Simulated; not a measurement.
Problem. Charge is removed step by step from the 1s down level of Hs3+, starting from 1s(up 1, down 1) 2s2 2p6 3s2 3p6 3d10 4s2 4p6 4d10 4f14 5s2 5p6 5d10 5f14 6s2 6p6 6d4 7s1. Level of theory: scalar-relativistic Kohn-Sham, LDA (Slater exchange, Perdew-Wang correlation), spin-polarised, spherical densities, finite nucleus; open shells are filled with parallel spins first (spin-orbit coupling, left out, can overturn this in heavy ions); Fermi nuclear charge, rms radius 5.97 fm (estimated from 0.836 A^(1/3) + 0.57 fm) (a radial shooting solver on a logarithmic mesh with Libxc functionals). At the starting occupation the eigenvalue is -174032 eV. Estimate the energy to remove one whole electron from this level, the eigenvalue at the end, and how far E(n) bends from a straight line.

Solution. Delta-SCF 174622 eV; final eigenvalue -175681 eV; the deviation from the straight line is -215.545 eV at 0.5 electron removed, the largest on the grid computed. Slater's transition state (half an electron removed) gives 174936 eV. Integrating minus the eigenvalue over the occupation (Janak's theorem) gives 174912 eV. In this scalar-relativistic scheme the density is built from large components alone, so the theorem holds only approximately. The mean slope of the eigenvalue, de/dn, is 1650 eV per electron.

Cost: 5 timed runs behind this took 0.32 to 0.35 s of wall time each (median 0.34 s), on one thread (processor not recorded).
